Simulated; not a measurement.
An input meant for the cluster SnCl2 (charge 0, singlet).

```yaml
crystal:
  periodic: [false, false, false]
  atoms:
    - {symbol: Sn, position_ang: [0.185781, 0.639212, 0.789548]}
    - {symbol: Cl, position_ang: [0.873807, 0.732315, -1.473868]}
    - {symbol: Cl, position_ang: [-1.059587, -1.371527, 0.684319]}
basis:
  gaussian: {orbitals: STO-3G, final_grid: {core_spheres: 1, valence_spheres: 1, degree: 3}}
hamiltonian: {xc: {name: r2SCAN}}
output: {forces: true}
```

```sh
$ dft run in.yaml --threads 4 --pin off --events-out ev --progress --plain --max-ram 3916MiB
```

Output, abridged:

```
Functional definition: r2SCAN
549 factors; integrals over basis functions are off by at most 2.1e-5 eV
mean field evaluation 1: about -187103.1908 eV, gradient 1.5e1 eV
mean field evaluation 2: about -187098.6729 eV, gradient 3.4e1 eV
mean field evaluation 4: about -187105.0599 eV, gradient 1.6e-1 eV
mean field evaluation 8: about -187124.6010 eV, gradient 3.6e1 eV
mean field evaluation 16: about -187137.9131 eV, gradient 1.0e1 eV
mean field evaluation 32: about -187087.1768 eV, gradient 3.1e1 eV
mean field evaluation 64: about -187104.6321 eV, gradient 6.3e1 eV
mean field evaluation 96: about -187100.4618 eV, gradient 5.5e1 eV
mean field evaluation 128: about -187138.8187 eV, gradient 7.2e-3 eV
mean field evaluation 160: about -187111.0144 eV, gradient 2.4e1 eV
mean field evaluation 192: about -187138.8602 eV, gradient 1.6e0 eV
mean field -187138.95440012 eV, -6877.2297268651 hartree, gradient 8.2e-7 eV, S^2 0.000000; 11 other end points of the search recorded, 0 dependent functions left out
reference -187138.95440012 eV, -6877.2297268652 hartree; 42, 42 occupied and 3, 3 virtual orbitals, 549 factors
Total energy: -187138.95440012 eV, -6877.2297268652 hartree
Atom 0 at     0.185781     0.639212     0.789548 Å, force     0.484541     1.667146     2.059238 eV/Å
Atom 1 at     0.873807     0.732315    -1.473868 Å, force     0.505256    -0.020145    -1.864058 eV/Å
Atom 2 at    -1.059587    -1.371527     0.684319 Å, force    -0.989796    -1.647001    -0.195180 eV/Å
Dipole moment:     0.038743     0.133301     0.164652 e Å
```

In this input the integration grid is far too coarse. The calculation finished and met its thresholds. The result belongs to that input, not to the species as meant.

Timing: the calculation behind this (3 atoms in its input) took 1.9 s on 4 threads of Arm Neoverse V2. The host was shared, so the time is rough. The program was a development build.
